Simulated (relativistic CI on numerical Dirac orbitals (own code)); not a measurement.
**Radial parameters of Md⁵⁰⁺**

Method of calculation: Dirac-Coulomb-Breit CI, KLI orbitals optimised for each configuration, model QED (radiative potential, 1s self-energy scaled to tabulated hydrogen-like ionisation energies), unscaled Slater integrals (own radial code, finite nucleus).

Slater integrals F^k, G^k are unscaled and averaged over j, outside the closed core [Ar] 3d10 4p6 4d10; ζ comes from projecting the Hamiltonian with its Breit term on Σ l·s of the shell.

- 4s2 4f5: F^2(4f,4f) = 401270, F^4(4f,4f) = 263260, F^6(4f,4f) = 193090, ζ(4f) = 55897 cm⁻¹; <r>(4f) = 0.2653, <r^2>(4f) = 0.0799 (bohr units).
- 4s2 4f4 5s: F^2(4f,4f) = 403670, F^4(4f,4f) = 264930, F^6(4f,4f) = 194340, ζ(4f) = 56674, G^3(4f,5s) = 53088 cm⁻¹; <r>(4f) = 0.2639, <r^2>(4f) = 0.07907, <r>(5s) = 0.4697, <r^2>(5s) = 0.2467 (bohr units).
- 4s2 4f4 5p: F^2(4f,4f) = 403860, F^4(4f,4f) = 265070, F^6(4f,4f) = 194450, ζ(4f) = 56754, F^2(4f,5p) = 163780, G^2(4f,5p) = 45959, G^4(4f,5p) = 44862, ζ(5p) = 937630 cm⁻¹; <r>(4f) = 0.2638, <r^2>(4f) = 0.07901, <r>(5p) = 0.5006, <r^2>(5p) = 0.2817 (bohr units).

Averages of the first 8 configurations, taken without configuration mixing, which lowers the lowest level and can move excited configurations by several eV; other configurations of the list can lie among them:

```csv
Configuration,Parity,States,Average energy above the lowest level (eV)
4s2 4f5,odd,2002,80.5
4s2 4f4 5s,even,2002,577.0
4s2 4f4 5p,odd,6006,784.7
4s2 4f3 5s2,odd,364,1091.0
4s 4f6,even,6006,1503.9
4s2 4f3 5s 5p,even,4368,1294.3
4s2 4f3 5p2,odd,5460,1506.7
4s2 4f4 6s,even,2002,1391.9
```

The calculation behind this took 1.9 s (wall time) on one thread (processor not recorded).
